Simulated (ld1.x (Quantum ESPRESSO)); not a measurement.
# Pseudopotential generation for zirconium: PAW, PBEsol, scalar-relativistic.

| Quantity | Value |
| --- | --- |
| Element | Zr |
| Generator | ld1.x (Quantum ESPRESSO) 7.5 |
| Type | PAW |
| Functional | PBEsol |
| Relativity | scalar-relativistic |
| Frozen core | [Ar] 3d10 |
| Valence charge | 12 |
| Reference configuration | 4s2 4p6 4d2 5s1 5p1 |
| Partial waves | 4s (bound): rcut 1.75, rcutus 2.05 bohr; 5s (bound): rcut 1.75, rcutus 2.05 bohr; 4p (bound): rcut 2.25, rcutus 2.50 bohr; 5p (bound): rcut 2.25, rcutus 2.50 bohr; 4d (bound): rcut 2.40, rcutus 2.90 bohr; 4d channel at 0.85 Ry: rcut 2.40, rcutus 2.90 bohr |
| Local potential | all-electron potential smoothed inside 2.40 bohr (lloc = -1) |
| Core correction | a·sin(br)/r model core, default radius (ld1.x builds one for every PAW set, though the input has nlcc=.false.) |
| Augmentation charge | GAUSS, radius 1.80 bohr |

Task: Is the overlap operator S = 1 + Σ q|β⟩⟨β| positive definite (Bessel basis up to 400 Ry)?

Result: No: its lowest eigenvalue is -0.325, in the s channel, so the generalised eigenproblem breaks down once the basis is large enough.

Its largest configuration-test error is -1.5 meV (4s2 4p6 4d2 5s1 5p0). Test run stopped at test 6 of 7 (negative rho), 2 before it not solved. Not counted: 4s2 4p6 4d3 5s1 5p0 (pseudo-atom not self-consistent, printed error -584 meV); 4s2 4p5 4d2 5s2 5p0 (solver errors, printed error -818 eV).

The ghost test of this file was not conclusive. Its overlap operator is not positive definite in a basis up to 400 Ry (lowest eigenvalue s -0.33), so the file is unfit for use: the generalised eigenproblem breaks down once the basis is large enough, and its test numbers describe a broken file.

The run behind this needed 3 s on one thread (processor not recorded).
